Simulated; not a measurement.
Input:

Input:
```yaml
crystal:
  periodic: [false, false, false]
  atoms:
    - {symbol: F, position_ang: [-0.22002645, -1.07656163, 0.55314274]}
    - {symbol: O, position_ang: [0.12486585, 1.04975779, -0.56703464]}
    - {symbol: H, position_ang: [1.05379305, 1.18859440, -0.36058135]}
    - {symbol: H, position_ang: [-0.07248177, 0.10239789, -0.08142613]}
basis:
  gaussian:
    orbitals: def2-TZVP
hamiltonian:
  xc: b3lyp
  dispersion: d3bj
total_charge: -1
phonons: {temperatures: {t_min: 298.15, t_max: 298.15, t_step: 100}}
```

Question: Which total energy does the run end on?

Answer: -176.39503 Eh (B3LYP-D3(BJ)/def2-TZVP). The basis has 74 functions.

It need not be the lowest isomer of its formula.
